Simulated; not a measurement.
Results of a calculation; reference values are marked as such.
Ni+, 27 electrons, occupied as [Ar] 3d9.

Level of theory: Dirac Kohn-Sham, exchange-only B88, spin-unpolarised, spherical densities, finite nucleus; open shells fill j = l - 1/2 first; Fermi nuclear charge, rms radius 3.7757 fm (a radial shooting solver on a logarithmic mesh with Libxc functionals).

Energy parts (Ry):
total: -3038.79939
kinetic: 3090.15086
electron-nucleus: -7297.44622
Hartree: 1293.24674
exchange: -124.75077

Orbitals (lengths in bohr, moments of r in powers of bohr; <r^-3> diverges for s and p1/2):
orbital,occ.,eigenvalue (Ry),<r^-3>,<1/r>
1s1/2,2,-603.8090,-,28.09
2s1/2,2,-72.27762,-,6.098
2p1/2,2,-63.08392,-,6.051
2p3/2,4,-61.79705,607.5,5.926
3s1/2,2,-8.32187,-,1.915
3p1/2,2,-5.53218,-,1.781
3p3/2,4,-5.37178,76.23,1.750
3d3/2,4,-0.89680,6.544,1.309
3d5/2,5,-0.88059,6.379,1.299
4s1/2,0,-0.80698,-,0.4788
4p1/2,0,-0.44850,-,0.3532
4p3/2,0,-0.44289,2.698,0.3489

The highest occupied level is 3d5/2 at -11.981 eV. The density falls to 0.001 e/bohr^3 at r = 3.41 bohr. For comparison, the ionisation energy in NIST's Atomic Spectra Database is 18.169 eV (measured). In exact Kohn-Sham theory the highest level is minus the ionisation energy, but local and semilocal functionals leave it too shallow, through self-interaction and a potential that decays too fast; potentials with the right tail come closer. Summed over all electrons, <r^2> = 20.76 bohr^2, which gives a Langevin (diamagnetic) susceptibility term of -16.4 x 10^-6 cm^3/mol. The electron density at the nucleus is 1.96e+04 e/bohr^3.

Beside tabulated values, note that spin-unpolarised runs miss the spin-polarisation part of the exchange energy of open shells.

Timing: the run behind this took 0.16 s on one thread (processor not recorded).
